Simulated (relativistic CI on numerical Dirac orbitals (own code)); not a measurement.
Electric-dipole lines of No⁹⁴⁺

These numbers are calculated, not measured: Dirac-Coulomb-Breit CI, orbitals from a KLI potential per configuration, model QED (radiative potential, 1s self-energy scaled to tabulated hydrogen-like ionisation energies), unscaled Slater integrals (own radial code, finite nucleus).

Configurations in the expansion (outside the closed core 1s2): 2s²2p⁴, 2s2p⁵, 2p⁶, 2s²2p³3s, 2s²2p³3p, 2s²2p³3d, 2p⁵3s, 2p⁵3p, 2p⁵3d, 2s2p⁴3s, 2s2p⁴3p, 2s²2p³4s, 2s2p⁴3d, 2s²2p³4p, 2s²2p³4d, 2s²2p³4f, 2s²2p²3s², 2s²2p²3s3p, 2s²2p³5s, 2s²2p²3s3d, 2s²2p³5p, 2s²2p²3p², 2s²2p³5d, 2s²2p³5f, 2s²2p³5g, 2s²2p²3p3d, 2s2p⁴4s, 2s2p³3s², 2s²2p²3d², 2s2p⁴4p, 2s2p⁴4d, 2s2p⁴4f, 2s2p³3s3p, 2s2p³3s3d, 2s2p³3p², 2s2p³3p3d. Levels of other configurations are missing.

```tsv
λ vac (Å)	Lower	Upper	A (s⁻¹)	E lower (eV)	E upper (eV)
0.4923	2s²2p⁴ ¹D2 [4]	2s²2p³3d ³F°3 [280]	6.45e+15	6685.9	31871.5
0.4942	2s²2p⁴ ³P2 [1]	2s²2p³3d ³P°1 [92]	7.52e+15	0.0	25088.6
0.4943	2s²2p⁴ ³P2 [1]	2s²2p³3d ³D°2 [91]	7.62e+15	0.0	25081.6
0.4943	2s2p⁵ ³P°2 [5]	2s2p⁴3d ³D2 [367]	7.64e+15	7364.8	32445.3
0.4944	2s²2p⁴ ³P2 [1]	2s²2p³3d ³F°3 [90]	7.55e+15	0.0	25076.2
0.4945	2s2p⁵ ³P°2 [5]	2s2p⁴3d ³F3 [365]	5.61e+15	7364.8	32439.8
0.4946	2s2p⁵ ¹P°1 [6]	2s2p⁴3d ³F2 [372]	8.24e+15	7504.4	32570.9
0.6560	2s²2p⁴ ³P1 [3]	2s²2p³3d ³P°2 [109]	3.16e+15	6671.9	25572.7
0.6563	2s²2p⁴ ¹D2 [4]	2s²2p³3d ³F°3 [110]	3.69e+15	6685.9	25577.7
0.6563	2s²2p⁴ ³P0 [7]	2s²2p³3d ¹P°1 [339]	1.10e+16	13438.8	32329.2
0.6569	2s2p⁵ ³P°2 [5]	2s2p⁴3d ³D3 [135]	4.61e+15	7364.8	26239.7
0.6580	2s²2p⁴ ³P1 [3]	2s²2p³3d ³S°1 [105]	5.30e+15	6671.9	25513.1
0.6584	2s²2p⁴ ¹D2 [4]	2s²2p³3d ¹D°2 [107]	6.90e+15	6685.9	25516.0
0.6584	2s²2p⁴ ¹D2 [4]	2s²2p³3d ¹F°3 [106]	6.79e+15	6685.9	25516.0
0.6585	2s²2p⁴ ³P1 [3]	2s²2p³3d ³D°2 [104]	6.85e+15	6671.9	25500.9
0.6591	2s²2p⁴ ³P2 [1]	2s²2p³3d ³D°3 [25]	8.86e+15	0.0	18811.4
0.6598	2s²2p⁴ ³P2 [1]	2s²2p³3d ³D°2 [24]	3.92e+15	0.0	18791.1
0.6604	2s2p⁵ ¹P°1 [6]	2s2p⁴3d ¹D2 [138]	8.67e+15	7504.4	26279.1
0.6613	2s2p⁵ ³P°2 [5]	2s2p⁴3d ³P2 [132]	7.16e+15	7364.8	26113.6
0.6618	2s²2p⁴ ¹S0 [2]	2s²2p³3d ¹P°1 [26]	5.49e+15	101.4	18834.7
0.6619	2s2p⁵ ³P°2 [5]	2s2p⁴3d ³D3 [130]	5.20e+15	7364.8	26095.5
1.8615	2s²2p³3p ³D3 [15]	2s²2p³4d ³F°4 [63]	5.61e+14	18185.9	24846.4
1.9024	2s²2p³3d ³D°2 [19]	2s²2p³4f ³F3 [73]	8.66e+14	18362.7	24879.9
1.9043	2s²2p³3d ³F°3 [20]	2s²2p³4f ³G4 [75]	1.10e+15	18372.4	24883.1
2.0029	2s²2p³3d ³F°4 [23]	2s²2p³4f ³G5 [80]	1.13e+15	18772.7	24962.8
2.0089	2s²2p³3d ³D°2 [24]	2s²2p³4f ³F3 [81]	9.03e+14	18791.1	24962.9
2.0159	2s²2p³3d ³D°3 [25]	2s²2p³4f ³F4 [79]	9.92e+14	18811.4	24961.8
4.3404	2s²2p³4f ³G4 [75]	2s²2p³5g ³H°5 [163]	3.41e+14	24883.1	27739.6
4.4259	2s²2p³4f ³F4 [79]	2s²2p³5g ³G°5 [167]	3.22e+14	24961.8	27763.1
4.4263	2s²2p³4f ³G5 [80]	2s²2p³5g ³H°6 [169]	3.46e+14	24962.8	27763.9
```

Terms are leading LS components. Brackets give the number of a level in order of energy, since labels repeat. The list gives strong lines, with weight on those to low levels, without lines whose two gauges differ by over a factor of 2.5, among the lowest 374 of 1883 levels, so that lines to higher ones, which can be the strongest, are missing. Levels whose partners in the same complex of configurations lie outside the list can be far off, and so can their lines. Rates are taken at the computed energies, electric ones in the length gauge.

At this charge energies of transitions that change n are usually good to better than 1 %, and those within a shell (Δn = 0) to a few per cent.

LS names give the leading component of a level, which can be under half, so a name can repeat, a term be missing and a line seem to break the LS rules.

Run time: the run behind this needed 7.4 s on one thread (processor not recorded).
